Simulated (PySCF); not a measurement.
The geometry has C5v symmetry (within 0.05 Å) and had no frequency check at the DFT level, so a distortion to lower symmetry isn't ruled out.

Excitations are Tamm–Dancoff values on a coarser integration grid.

## SB11H11 (charge 0, multiplicity 1)

All values below come from PySCF with PBE-D3(BJ)/def2-SVPD // PBE0-D3(BJ)/def2-SVP.

```
Quantity                                                Result
----------------------  --------------------------------------
HOMO                                                  -7.91 eV
dipole moment                                           3.23 D
LUMO                                                  -2.56 eV
HOMO–LUMO gap                                          5.35 eV
S1 excitation (TDA)                                    5.43 eV
S1 oscillator strength                                   0.000
T1 excitation (TDA)                                    5.23 eV
S1–T1 gap (TDA)                                        0.20 eV
total energy                                      -18434.85 eV
cost                    about 27 core-minutes (a rough figure)
```

```xyz
23

S     -0.9542     1.5448     0.8698
B      0.5560     1.6466    -0.4313
B     -0.5847    -1.4802     0.4610
B      0.9799    -0.8396     1.0394
B     -1.0860     0.9743    -1.0383
B      0.8965     0.9063     1.2576
B     -0.5348    -0.2237     1.6942
B      0.7519    -1.2173    -0.6854
B     -0.9092    -0.7747    -1.1484
B      0.4547     0.3021    -1.5644
B      1.6222     0.2620    -0.2123
B     -1.7600    -0.1816     0.2754
H      0.8372     2.7908    -0.6402
H     -0.9981    -2.5585     0.7860
H      1.6932    -1.4565     1.7810
H     -1.8360     1.6963    -1.6285
H      1.3917     1.5854     2.1094
H     -0.9386    -0.2543     2.8204
H      1.3203    -2.1376    -1.2035
H     -1.5564    -1.3449    -1.9822
H      0.7897     0.5074    -2.6980
H      2.7981     0.4384    -0.3721
H     -2.9334    -0.1858     0.5102
```
